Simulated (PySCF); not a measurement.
A species of formula C5H13N3Si2 has this rotational fingerprint, computed with PBE0/pcSseg-1 in PySCF (dipole) on a GFN2-xTB geometry, gas phase:

* Rotational constants: A = 1951, B = 520.1, C = 478.5 MHz
* Dipole components: |μa| = 3.87 D, |μb| = 0.10 D, |μc| = 0.02 D
* Inertial defect: -174.54 u·Å²
* κ: -0.94

Question: Which candidate fits, each taken in the one conformer that was computed?
A. `C[Si](C)(C)n1cnc([SiH3])n1`
B. `C[Si](C)(C)n1nncc1[SiH3]`

Answer: A. It is C[Si](C)(C)n1cnc([SiH3])n1, a near-prolate asymmetric top, point group C1. The candidates at the same level (rigid rotor, commonest isotopes):

| SMILES | A (MHz) | B (MHz) | C (MHz) | μa (D) | μb (D) | μc (D) | Δ (u·Å²) | point group | rotor |
| --- | --- | --- | --- | --- | --- | --- | --- | --- | --- |
| C[Si](C)(C)n1cnc([SiH3])n1 | 1951 | 520.1 | 478.5 | 3.87 | 0.10 | 0.02 | -174.54 | C1 | near-prolate asymmetric top |
| C[Si](C)(C)n1nncc1[SiH3] | 1224 | 864.3 | 614.0 | 1.20 | 3.98 | 0.00 | -174.48 | C1 | asymmetric top |

`C[Si](C)(C)n1nncc1[SiH3]` has B 66 % too high. No structure here is proved a minimum.

The values belong to the conformer `[CH3:1][Si:2]([CH3:3])([CH3:4])[n:5]1[cH:6][n:7][c:8]([SiH3:9])[n:10]1`: C1–Si2–N5–C6 -130°.

Time and hardware: of two timed runs behind this (PBE0/pcSseg-1 NMR shielding; inputs of 23 atoms), the shorter took 59 s of wall time and the longer 2.9 min, on one thread of Arm Neoverse V1 (where recorded). Some hosts were shared with other jobs.
